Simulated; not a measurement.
**Nudged elastic band run: AlF2H7O2Si2**

The input (input.yaml):

```yaml
crystal:
  periodic: [false, false, false]
  atoms:
    - { symbol: Si, position_ang: [0.152256, -0.310735, 0.405983] }
    - { symbol: H, position_ang: [0.106118, -0.486257, 1.836203] }
    - { symbol: O, position_ang: [1.506808, -0.865294, -0.237457] }
    - { symbol: Si, position_ang: [2.718879, -1.382848, -1.244699] }
    - { symbol: H, position_ang: [2.146583, -2.287712, -2.259939] }
    - { symbol: H, position_ang: [3.333303, -0.211048, -1.896833] }
    - { symbol: H, position_ang: [3.719699, -2.097504, -0.431342] }
    - { symbol: F, position_ang: [-0.084653, 1.18107, -0.077516] }
    - { symbol: F, position_ang: [-1.041544, -1.192847, -0.33228] }
    - { symbol: O, position_ang: [-2.53706, 0.177011, 1.252782] }
    - { symbol: Al, position_ang: [-3.027753, -1.029647, 0.111114] }
    - { symbol: H, position_ang: [-3.27883, -2.477021, 0.685918] }
    - { symbol: H, position_ang: [-3.663104, -0.544293, -1.253343] }
    - { symbol: H, position_ang: [-2.782102, 1.086623, 1.258912] }
basis:
  gaussian: { orbitals: def2-SVP }
hamiltonian:
  xc: hf
neb:
  order_check: false
  images: 7
  f_tol: 0.05
  max_iterations: 60
  final_atoms:
    - { symbol: Si, position_ang: [-0.27008711, -0.1084901, -0.82748733] }
    - { symbol: H, position_ang: [-1.11830172, 1.31205223, 2.68555943] }
    - { symbol: O, position_ang: [1.01825346, -1.05130692, -0.94241568] }
    - { symbol: Si, position_ang: [2.55979428, -1.62278025, -1.07337273] }
    - { symbol: H, position_ang: [2.57415399, -2.73609313, -2.04222201] }
    - { symbol: H, position_ang: [3.45402755, -0.54283267, -1.53777183] }
    - { symbol: H, position_ang: [3.00938925, -2.10362922, 0.24816042] }
    - { symbol: F, position_ang: [0.02658342, 1.03273674, 0.24456555] }
    - { symbol: F, position_ang: [-0.48181002, 0.64539158, -2.21223307] }
    - { symbol: O, position_ang: [-1.5984411, -0.89019442, -0.42782844] }
    - { symbol: Al, position_ang: [-3.05729639, -1.6568101, 0.00070655] }
    - { symbol: H, position_ang: [-3.01549817, -3.2064682, 0.24741728] }
    - { symbol: H, position_ang: [-4.34996521, -0.77657524, 0.11772385] }
    - { symbol: H, position_ang: [-1.48220224, 1.26449772, 3.33670102] }
  initial_path:
    images:
      - { positions_ang: [[0.152256, -0.310735, 0.405983], [0.106118, -0.486257, 1.836203], [1.506808, -0.865294, -0.237457], [2.718879, -1.382848, -1.244699], [2.146583, -2.287712, -2.259939], [3.333303, -0.211048, -1.896833], [3.719699, -2.097504, -0.431342], [-0.084653, 1.18107, -0.077516], [-1.041544, -1.192847, -0.33228], [-2.53706, 0.177011, 1.252782], [-3.027753, -1.029647, 0.111114], [-3.27883, -2.477021, 0.685918], [-3.663104, -0.544293, -1.253343], [-2.782102, 1.086623, 1.258912]] }
      - { positions_ang: [[0.1111722, -0.23317421, 0.30852797], [0.08414589, -0.3764409, 1.83348014], [1.52066268, -0.6375648, -0.32026513], [2.66161793, -1.36295567, -1.17008793], [2.02662291, -2.28512074, -2.10918699], [3.40238631, -0.38405208, -1.87098038], [3.53989371, -2.04891919, -0.25276627], [-0.26224971, 1.20950671, -0.17493096], [-0.96719641, -1.21928664, -0.38288184], [-2.37279508, 0.11921305, 1.10725402], [-3.0673999, -1.02871016, 0.07117105], [-3.18317623, -2.47653645, 0.37739302], [-3.90270648, -0.51534964, -0.98491721], [-2.32237781, 0.79888871, 1.38569352]] }
      - { positions_ang: [[0.0700884, -0.15561342, 0.21107293], [0.06217379, -0.26662479, 1.83075729], [1.53451735, -0.4098356, -0.40307326], [2.60435685, -1.34306333, -1.09547686], [1.90666282, -2.28252947, -1.95843498], [3.47146962, -0.55705616, -1.84512777], [3.36008841, -2.00033437, -0.07419055], [-0.43984642, 1.23794342, -0.27234592], [-0.89284882, -1.24572629, -0.43348368], [-2.20853017, 0.06141509, 0.96172603], [-3.1070468, -1.02777333, 0.0312281], [-3.08752247, -2.4760519, 0.06886803], [-4.14230896, -0.48640628, -0.71649142], [-1.86265361, 0.51115443, 1.51247505]] }
      - { positions_ang: [[0.02900459, -0.07805263, 0.1136179], [0.04020168, -0.15680869, 1.82803443], [1.54837203, -0.1821064, -0.48588139], [2.54709578, -1.323171, -1.02086579], [1.78670273, -2.27993821, -1.80768296], [3.54055294, -0.73006024, -1.81927515], [3.18028312, -1.95174956, 0.10438518], [-0.61744313, 1.26638013, -0.36976088], [-0.81850123, -1.27216593, -0.48408552], [-2.04426525, 0.00361714, 0.81619805], [-3.14669371, -1.02683649, -0.00871485], [-2.9918687, -2.47556735, -0.23965695], [-4.38191144, -0.45746293, -0.44806564], [-1.40292942, 0.22342014, 1.63925657]] }
      - { positions_ang: [[-0.01207921, -0.00049183, 0.01616287], [0.01822958, -0.04699258, 1.82531158], [1.56222671, 0.0456228, -0.56868952], [2.4898347, -1.30327866, -0.94625472], [1.66674264, -2.27734695, -1.65693095], [3.60963625, -0.90306432, -1.79342254], [3.00047782, -1.90316474, 0.28296091], [-0.79503985, 1.29481684, -0.46717584], [-0.74415364, -1.29860558, -0.53468736], [-1.88000033, -0.05418081, 0.67067006], [-3.18634061, -1.02589966, -0.04865779], [-2.89621493, -2.4750828, -0.54818194], [-4.62151392, -0.42851957, -0.17963985], [-0.94320522, -0.06431414, 1.7660381]] }
      - { positions_ang: [[-0.07658118, -0.0274914, -0.19474968], [-0.26590325, 0.29276862, 2.04037354], [1.4262334, -0.22860963, -0.66212106], [2.5073246, -1.38315406, -0.97803422], [1.89359548, -2.39203349, -1.75325372], [3.57073407, -0.81300641, -1.72950986], [3.00270568, -1.95328086, 0.27426079], [-0.58963403, 1.22929681, -0.28924049], [-0.67856773, -0.81260629, -0.95407379], [-1.80961052, -0.26318421, 0.39604544], [-3.15407955, -1.18362727, -0.03631671], [-2.92603574, -2.65792915, -0.34928213], [-4.55362674, -0.51553349, -0.10529893], [-1.07795448, 0.26788882, 2.15870383]] }
      - { positions_ang: [[-0.14108316, -0.05449097, -0.40566223], [-0.55003607, 0.63252983, 2.25543551], [1.29024008, -0.50284206, -0.7555526], [2.52481449, -1.46302946, -1.00981373], [2.12044832, -2.50672004, -1.84957648], [3.5318319, -0.7229485, -1.66559718], [3.00493354, -2.00339698, 0.26556066], [-0.38422821, 1.16377679, -0.11130515], [-0.61298183, -0.326607, -1.37346021], [-1.73922072, -0.47218762, 0.12142081], [-3.1218185, -1.34135488, -0.02397562], [-2.95585655, -2.8407755, -0.15038233], [-4.48573956, -0.6025474, -0.030958], [-1.21270373, 0.60009179, 2.55136956]] }
      - { positions_ang: [[-0.20558513, -0.08149054, -0.61657478], [-0.8341689, 0.97229103, 2.47049747], [1.15424677, -0.77707449, -0.84898414], [2.54230439, -1.54290485, -1.04159323], [2.34730115, -2.62140659, -1.94589925], [3.49292973, -0.63289059, -1.6016845], [3.00716139, -2.0535131, 0.25686054], [-0.1788224, 1.09825676, 0.0666302], [-0.54739592, 0.15939229, -1.79284664], [-1.66883091, -0.68119102, -0.15320381], [-3.08955744, -1.49908249, -0.01163453], [-2.98567736, -3.02362185, 0.04851747], [-4.41785239, -0.68956132, 0.04338292], [-1.34745299, 0.93229475, 2.94403529]] }
      - { positions_ang: [[-0.27008711, -0.1084901, -0.82748733], [-1.11830172, 1.31205223, 2.68555943], [1.01825346, -1.05130692, -0.94241568], [2.55979428, -1.62278025, -1.07337273], [2.57415399, -2.73609313, -2.04222201], [3.45402755, -0.54283267, -1.53777183], [3.00938925, -2.10362922, 0.24816042], [0.02658342, 1.03273674, 0.24456555], [-0.48181002, 0.64539158, -2.21223307], [-1.5984411, -0.89019442, -0.42782844], [-3.05729639, -1.6568101, 0.00070655], [-3.01549817, -3.2064682, 0.24741728], [-4.34996521, -0.77657524, 0.11772385], [-1.48220224, 1.26449772, 3.33670102]] }
```

Launched with:

```bash
$ dft run input.yaml --threads 4 --pin off --max-ram 5120MiB --backend cpu --events-out ev --progress --plain --runs-dir out
```

Output, in part (warnings, iteration lines):

```
NEB end point (image 0): max|allowed force component| = 1.620e-2 eV/Å (the criterion of neb.relax_end_points is 1.000e-2)
NEB end point (image 8): max|allowed force component| = 2.057e-2 eV/Å (the criterion of neb.relax_end_points is 1.000e-2)
NEB iter   1: max|band force component| = 7.783e1 eV/Å  barrier→ = 20.6985 eV  barrier← = 21.4182 eV  Δτ_max = 0.2000 Å  (260 SCF iters)
NEB iter   2: max|band force component| = 2.109e1 eV/Å  barrier→ = 6.3310 eV  barrier← = 7.0507 eV  Δτ_max = 0.2000 Å  (202 SCF iters)
NEB iter   3: max|band force component| = 1.278e1 eV/Å  barrier→ = 2.9099 eV  barrier← = 3.6296 eV  Δτ_max = 0.2000 Å  (195 SCF iters)
NEB iter   4: max|band force component| = 4.849e0 eV/Å  barrier→ = 2.4240 eV  barrier← = 3.1436 eV  Δτ_max = 0.2000 Å  (217 SCF iters)
NEB iter   5: max|band force component| = 1.830e0 eV/Å  barrier→ = 2.2884 eV  barrier← = 3.0081 eV  Δτ_max = 0.2000 Å  (209 SCF iters)
NEB iter   6: max|band force component| = 2.509e0 eV/Å  barrier→ = 1.7782 eV  barrier← = 2.4978 eV  Δτ_max = 0.1007 Å  (210 SCF iters)
NEB iter   7: max|band force component| = 1.560e0 eV/Å  barrier→ = 1.3950 eV  barrier← = 2.1147 eV  Δτ_max = 0.1010 Å  (199 SCF iters)
NEB iter   8: max|band force component| = 6.586e-1 eV/Å  barrier→ = 1.1697 eV  barrier← = 1.8894 eV  Δτ_max = 0.2000 Å  (196 SCF iters)
NEB iter   9: max|band force component| = 1.275e0 eV/Å  barrier→ = 0.7377 eV  barrier← = 1.4574 eV  Δτ_max = 0.1015 Å  (203 SCF iters)
NEB iter  10: max|band force component| = 8.797e-1 eV/Å  barrier→ = 0.5171 eV  barrier← = 1.2368 eV  Δτ_max = 0.2000 Å  (192 SCF iters)
NEB iter  11: max|band force component| = 2.032e0 eV/Å  barrier→ = 0.4688 eV  barrier← = 1.1885 eV  Δτ_max = 0.1016 Å  (195 SCF iters)
NEB iter  12: max|band force component| = 6.682e-1 eV/Å  barrier→ = 0.2959 eV  barrier← = 1.0156 eV  Δτ_max = 0.2000 Å  (193 SCF iters)
NEB iter  13: max|band force component| = 1.991e0 eV/Å  barrier→ = 0.4970 eV  barrier← = 1.2167 eV  Δτ_max = 0.1001 Å  (210 SCF iters)
NEB iter  14: max|band force component| = 6.113e-1 eV/Å  barrier→ = 0.2777 eV  barrier← = 0.9974 eV  CI = image 5  Δτ_max = 0.2000 Å  (188 SCF iters)
NEB iter  15: max|band force component| = 1.240e0 eV/Å  barrier→ = 0.3651 eV  barrier← = 1.0848 eV  CI = image 5  Δτ_max = 0.1007 Å  (196 SCF iters)
NEB iter  16: max|band force component| = 1.465e0 eV/Å  barrier→ = 0.4902 eV  barrier← = 1.2099 eV  CI = image 5  Δτ_max = 0.2000 Å  (188 SCF iters)
NEB iter  17: max|band force component| = 1.696e0 eV/Å  barrier→ = 0.8086 eV  barrier← = 1.5283 eV  CI = image 5  Δτ_max = 0.2000 Å  (209 SCF iters)
NEB iter  18: max|band force component| = 2.327e0 eV/Å  barrier→ = 1.3408 eV  barrier← = 2.0605 eV  CI = image 5  Δτ_max = 0.1966 Å  (202 SCF iters)
NEB iter  19: max|band force component| = 3.338e0 eV/Å  barrier→ = 2.1498 eV  barrier← = 2.8695 eV  CI = image 5  Δτ_max = 0.1996 Å  (197 SCF iters)
NEB iter  20: max|band force component| = 1.639e0 eV/Å  barrier→ = 2.3671 eV  barrier← = 3.0868 eV  CI = image 5  Δτ_max = 0.2000 Å  (196 SCF iters)
NEB iter  21: max|band force component| = 1.214e0 eV/Å  barrier→ = 2.0593 eV  barrier← = 2.7790 eV  CI = image 5  Δτ_max = 0.2000 Å  (194 SCF iters)
NEB iter  22: max|band force component| = 9.968e-1 eV/Å  barrier→ = 1.9581 eV  barrier← = 2.6778 eV  CI = image 5  Δτ_max = 0.1866 Å  (196 SCF iters)
NEB iter  23: max|band force component| = 2.306e0 eV/Å  barrier→ = 1.8628 eV  barrier← = 2.5825 eV  CI = image 5  Δτ_max = 0.0944 Å  (208 SCF iters)
NEB iter  24: max|band force component| = 1.140e0 eV/Å  barrier→ = 1.8303 eV  barrier← = 2.5500 eV  CI = image 5  Δτ_max = 0.1892 Å  (213 SCF iters)
NEB iter  25: max|band force component| = 7.862e-1 eV/Å  barrier→ = 1.7603 eV  barrier← = 2.4800 eV  CI = image 5  Δτ_max = 0.1830 Å  (211 SCF iters)
NEB iter  26: max|band force component| = 8.599e-1 eV/Å  barrier→ = 1.8631 eV  barrier← = 2.5827 eV  CI = image 5  Δτ_max = 0.0917 Å  (206 SCF iters)
NEB iter  27: max|band force component| = 2.640e-1 eV/Å  barrier→ = 1.7534 eV  barrier← = 2.4731 eV  CI = image 5  Δτ_max = 0.1062 Å  (210 SCF iters)
NEB iter  28: max|band force component| = 1.610e-1 eV/Å  barrier→ = 1.7504 eV  barrier← = 2.4701 eV  CI = image 5  Δτ_max = 0.1841 Å  (207 SCF iters)
NEB iter  29: max|band force component| = 2.191e-1 eV/Å  barrier→ = 1.7492 eV  barrier← = 2.4689 eV  CI = image 5  Δτ_max = 0.0918 Å  (207 SCF iters)
NEB iter  30: max|band force component| = 2.009e-1 eV/Å  barrier→ = 1.7483 eV  barrier← = 2.4680 eV  CI = image 5  Δτ_max = 0.0917 Å  (210 SCF iters)
NEB iter  31: max|band force component| = 1.604e-1 eV/Å  barrier→ = 1.7475 eV  barrier← = 2.4672 eV  CI = image 5  Δτ_max = 0.0915 Å  (218 SCF iters)
NEB iter  32: max|band force component| = 2.094e-1 eV/Å  barrier→ = 1.7460 eV  barrier← = 2.4657 eV  CI = image 5  Δτ_max = 0.0458 Å  (206 SCF iters)
NEB iter  33: max|band force component| = 1.649e-1 eV/Å  barrier→ = 1.7445 eV  barrier← = 2.4642 eV  CI = image 5  Δτ_max = 0.0460 Å  (207 SCF iters)
NEB iter  34: max|band force component| = 1.832e-1 eV/Å  barrier→ = 1.7435 eV  barrier← = 2.4632 eV  CI = image 5  Δτ_max = 0.0231 Å  (207 SCF iters)
NEB iter  35: max|band force component| = 9.710e-2 eV/Å  barrier→ = 1.7423 eV  barrier← = 2.4620 eV  CI = image 5  Δτ_max = 0.0459 Å  (212 SCF iters)
NEB iter  36: max|band force component| = 1.246e-1 eV/Å  barrier→ = 1.7417 eV  barrier← = 2.4614 eV  CI = image 5  Δτ_max = 0.0230 Å  (209 SCF iters)
NEB iter  37: max|band force component| = 1.226e-1 eV/Å  barrier→ = 1.7413 eV  barrier← = 2.4610 eV  CI = image 5  Δτ_max = 0.0229 Å  (212 SCF iters)
NEB iter  38: max|band force component| = 1.236e-1 eV/Å  barrier→ = 1.7410 eV  barrier← = 2.4607 eV  CI = image 5  Δτ_max = 0.0115 Å  (212 SCF iters)
NEB iter  39: max|band force component| = 9.507e-2 eV/Å  barrier→ = 1.7407 eV  barrier← = 2.4604 eV  CI = image 5  Δτ_max = 0.0115 Å  (211 SCF iters)
NEB iter  40: max|band force component| = 6.429e-2 eV/Å  barrier→ = 1.7404 eV  barrier← = 2.4601 eV  CI = image 5  Δτ_max = 0.0230 Å  (213 SCF iters)
NEB iter  41: max|band force component| = 9.213e-2 eV/Å  barrier→ = 1.7402 eV  barrier← = 2.4599 eV  CI = image 5  Δτ_max = 0.0115 Å  (212 SCF iters)
NEB iter  42: max|band force component| = 6.197e-2 eV/Å  barrier→ = 1.7400 eV  barrier← = 2.4597 eV  CI = image 5  Δτ_max = 0.0114 Å  (212 SCF iters)
NEB iter  43: max|band force component| = 6.586e-2 eV/Å  barrier→ = 1.7398 eV  barrier← = 2.4595 eV  CI = image 5  Δτ_max = 0.0114 Å  (213 SCF iters)
NEB iter  44: max|band force component| = 7.142e-2 eV/Å  barrier→ = 1.7396 eV  barrier← = 2.4593 eV  CI = image 5  Δτ_max = 0.0114 Å  (215 SCF iters)
NEB iter  45: max|band force component| = 7.369e-2 eV/Å  barrier→ = 1.7394 eV  barrier← = 2.4591 eV  CI = image 5  Δτ_max = 0.0115 Å  (214 SCF iters)
NEB iter  46: max|band force component| = 7.600e-2 eV/Å  barrier→ = 1.7393 eV  barrier← = 2.4590 eV  CI = image 5  Δτ_max = 0.0229 Å  (216 SCF iters)
NEB iter  47: max|band force component| = 7.527e-2 eV/Å  barrier→ = 1.7392 eV  barrier← = 2.4589 eV  CI = image 5  Δτ_max = 0.0229 Å  (214 SCF iters)
NEB iter  48: max|band force component| = 7.513e-2 eV/Å  barrier→ = 1.7391 eV  barrier← = 2.4588 eV  CI = image 5  Δτ_max = 0.0229 Å  (206 SCF iters)
NEB iter  49: max|band force component| = 7.807e-2 eV/Å  barrier→ = 1.7389 eV  barrier← = 2.4586 eV  CI = image 5  Δτ_max = 0.0229 Å  (202 SCF iters)
NEB iter  50: max|band force component| = 7.011e-2 eV/Å  barrier→ = 1.7388 eV  barrier← = 2.4585 eV  CI = image 5  Δτ_max = 0.0229 Å  (205 SCF iters)
NEB iter  51: max|band force component| = 8.518e-2 eV/Å  barrier→ = 1.7387 eV  barrier← = 2.4584 eV  CI = image 5  Δτ_max = 0.0115 Å  (204 SCF iters)
NEB iter  52: max|band force component| = 6.764e-2 eV/Å  barrier→ = 1.7386 eV  barrier← = 2.4583 eV  CI = image 5  Δτ_max = 0.0229 Å  (205 SCF iters)
NEB iter  53: max|band force component| = 7.414e-2 eV/Å  barrier→ = 1.7386 eV  barrier← = 2.4582 eV  CI = image 5  Δτ_max = 0.0458 Å  (212 SCF iters)
NEB iter  54: max|band force component| = 6.210e-2 eV/Å  barrier→ = 1.7385 eV  barrier← = 2.4582 eV  CI = image 5  Δτ_max = 0.0458 Å  (211 SCF iters)
NEB iter  55: max|band force component| = 1.387e-1 eV/Å  barrier→ = 1.7384 eV  barrier← = 2.4581 eV  CI = image 5  Δτ_max = 0.0229 Å  (199 SCF iters)
NEB iter  56: max|band force component| = 1.474e-1 eV/Å  barrier→ = 1.7384 eV  barrier← = 2.4581 eV  CI = image 5  Δτ_max = 0.0229 Å  (192 SCF iters)
NEB iter  57: max|band force component| = 1.326e-1 eV/Å  barrier→ = 1.7383 eV  barrier← = 2.4580 eV  CI = image 5  Δτ_max = 0.0457 Å  (200 SCF iters)
NEB iter  58: max|band force component| = 1.287e-1 eV/Å  barrier→ = 1.7382 eV  barrier← = 2.4579 eV  CI = image 5  Δτ_max = 0.0910 Å  (210 SCF iters)
NEB iter  59: max|band force component| = 1.508e-1 eV/Å  barrier→ = 1.7382 eV  barrier← = 2.4579 eV  CI = image 5  Δτ_max = 0.0458 Å  (206 SCF iters)
NEB iter  60: max|band force component| = 1.710e-1 eV/Å  barrier→ = 1.7381 eV  barrier← = 2.4578 eV  CI = image 5  Δτ_max = 0.0458 Å  (210 SCF iters)
Error: NEB band did not converge after 60 iterations: max|band force component| = 1.71e-1 eV/Å (threshold 5.0e-2); raise `neb.max_iterations` in a new run, which can start from the last band evaluated (`neb.initial_path`, with `crystal.atoms` and `neb.final_atoms` set to its first and last images), …
```

It did not converge within its limit. The band didn't meet its force threshold, so its energies are provisional: the largest band force was still 0.17 eV/Å, and over the last iterations the top stayed at 1.74 eV. Neighbouring images lie up to 2.4 Å apart, so the band is torn or far too coarse. Inner images lie below an end point, which means an intermediate or an end that isn't the lowest structure nearby. The orbitals stay closed-shell, which can raise the energy where a bond breaks towards radicals; this wasn't checked here.

Final band (atoms are numbered from 1 in the order of the input):

```json
{"image": "0", "path coordinate (Å)": "0.00", "energy (eV)": "0.00", "Si1–H2 (Å)": "1.44", "F9–Al11 (Å)": "2.04", "O10–H14 (Å)": "0.94"}
{"image": "1", "path coordinate (Å)": "2.41", "energy (eV)": "0.07", "Si1–H2 (Å)": "1.44", "F9–Al11 (Å)": "2.05", "O10–H14 (Å)": "0.94"}
{"image": "2", "path coordinate (Å)": "4.82", "energy (eV)": "0.05", "Si1–H2 (Å)": "1.44", "F9–Al11 (Å)": "2.06", "O10–H14 (Å)": "0.94"}
{"image": "3", "path coordinate (Å)": "7.24", "energy (eV)": "-0.47", "Si1–H2 (Å)": "1.45", "F9–Al11 (Å)": "1.70", "O10–H14 (Å)": "0.95"}
{"image": "4", "path coordinate (Å)": "9.66", "energy (eV)": "-0.67", "Si1–H2 (Å)": "1.46", "F9–Al11 (Å)": "1.69", "O10–H14 (Å)": "0.95"}
{"image": "5", "path coordinate (Å)": "12.09", "energy (eV)": "1.74", "Si1–H2 (Å)": "1.70", "F9–Al11 (Å)": "1.90", "O10–H14 (Å)": "1.23"}
{"image": "6", "path coordinate (Å)": "14.03", "energy (eV)": "-0.48", "Si1–H2 (Å)": "3.02", "F9–Al11 (Å)": "3.32", "O10–H14 (Å)": "2.56"}
{"image": "7", "path coordinate (Å)": "15.97", "energy (eV)": "-0.71", "Si1–H2 (Å)": "3.63", "F9–Al11 (Å)": "4.09", "O10–H14 (Å)": "4.12"}
{"image": "8", "path coordinate (Å)": "17.92", "energy (eV)": "-0.72", "Si1–H2 (Å)": "3.88", "F9–Al11 (Å)": "4.10", "O10–H14 (Å)": "4.34"}
```

Time of the run: 11 min on 4 threads of Arm Neoverse V1 (shared host), peak memory 0.38 GiB.
